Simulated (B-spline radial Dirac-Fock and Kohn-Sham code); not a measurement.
# Auger decay of the 4p1/2 hole in Cm⁶⁺

System: curium as Cm⁶⁺ in the configuration [Rn] 5f4.

Model: independent-particle rates on relativistic LDA orbitals of the hole state (multipoles up to L = 3, Coulomb Auger matrix elements, transition energies from Dirac-Fock). Program: a radial B-spline solver. Kinetic energies are configuration averages from the vacuum level; the two-hole energies are estimated from single-hole states.

```
transition  kinetic energy (eV)  width (meV)  share (%)
   N2-N5N6                10.81          827        8.9
   N2-N3O5                61.80          378        4.1
   N2-N4O1                70.99          750        8.1
   N2-N4O2                147.6          616        6.6
   N2-N5O2                200.8          501        5.4
   N2-N4O3                222.8          709        7.6
   N2-N4O4                339.7          385        4.1
   N2-N4O5                350.8          547        5.9
   N2-N6O2                583.6          420        4.5
   N2-N7O2                597.3          639        6.9
```

Coster-Kronig rates are the weakest part of this model and often come out 1.5 to 2.5 times too large. The listed channels hold 62 % of the non-radiative rate. Summed by principal shells, of 9.31 eV in all: NNO 70.4 %, NNN 14.1 %, NNP 9.5 %, NOO 4.9 %, NOP 1.0 %.

Values without a named source are computed, but for edge energies of neutral atoms, which are taken from tables.
